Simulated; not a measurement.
Input:

Input:
```yaml
crystal:
  periodic: [false, false, false]
  atoms:
    - {symbol: C, position_ang: [-1.12274064, -0.58125834, 0.29163919]}
    - {symbol: C, position_ang: [0.06698452, 0.37743872, 0.28631755]}
    - {symbol: O, position_ang: [-0.21607351, 1.58278178, -0.37537513]}
    - {symbol: C, position_ang: [1.25455585, -0.27191438, -0.43803170]}
    - {symbol: F, position_ang: [2.34936645, 0.51691817, -0.38780349]}
    - {symbol: F, position_ang: [0.98183328, -0.48268063, -1.74254130]}
    - {symbol: H, position_ang: [-0.86600975, -1.50564118, 0.80148051]}
    - {symbol: H, position_ang: [-1.41424482, -0.80631048, -0.73157184]}
    - {symbol: H, position_ang: [-1.96614177, -0.12405887, 0.80478720]}
    - {symbol: H, position_ang: [0.40200724, 0.57436427, 1.31969874]}
    - {symbol: H, position_ang: [-1.02012107, 1.96697959, -0.01010255]}
    - {symbol: H, position_ang: [1.52268083, -1.24245413, 0.01074374]}
basis:
  gaussian:
    orbitals: def2-TZVP
hamiltonian:
  xc: b3lyp
  dispersion: d3bj
relax: {f_tol: 0.002, max_steps: 150}
```

Problem. Which total energy does the run end on?

Solution. -393.01906 Eh (B3LYP-D3(BJ)/def2-TZVP). The basis has 222 functions. The run takes roughly 120 core-seconds.
